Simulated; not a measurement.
The rutherfordium ion Rf4+, 100 electrons, occupied as [Rn] 5f14.

Calculated with a radial shooting solver on a logarithmic mesh with Libxc functionals: scalar-relativistic Kohn-Sham, PBEsol, spin-unpolarised, spherical densities, finite nucleus; Fermi nuclear charge, rms radius 5.95 fm (estimated from 0.836 A^(1/3) + 0.57 fm).

Energy parts (hartree):
part                       energy
total                 -38449.3986
kinetic                48081.7831
electron-nucleus      -99834.4157
Hartree                13886.1378
exchange-correlation    -582.9039

Orbitals (lengths in bohr, moments of r in powers of bohr; <r^-3> diverges for s and p1/2):
orbital  occ.  eigenvalue (hartree)       <r^4>  <r^-3>
1s          2             -5793.003   9.873e-08       -
2s          2             -1139.556  0.00001263       -
2p          6             -898.4472  0.00001338   81630
3s          2             -299.6703   0.0004451       -
3p          6             -234.5124   0.0005951   20800
3d         10             -188.4541   0.0004698    2028
4s          2             -82.68557    0.008492       -
4p          6             -61.51962     0.01276    5828
4d         10             -43.96855     0.01557   529.7
4f         14             -26.67988     0.01512   123.3
5s          2             -20.67254      0.1324       -
5p          6             -13.79014      0.2311    1560
5d         10              -7.65593      0.4316   120.6
5f         14              -2.06953       2.025   16.52
6s          2              -4.26642       2.952       -
6p          6              -2.63127       7.491   252.5
6d          0              -1.32165       32.53   11.17
7s          0              -1.31793       75.04       -

The highest occupied level is 5f at -56.315 eV. The electron density at the nucleus is 1.948e+07 e/bohr^3 (large components only).

Timing: the calculation behind this took 0.25 s of wall time on one thread (processor not recorded).
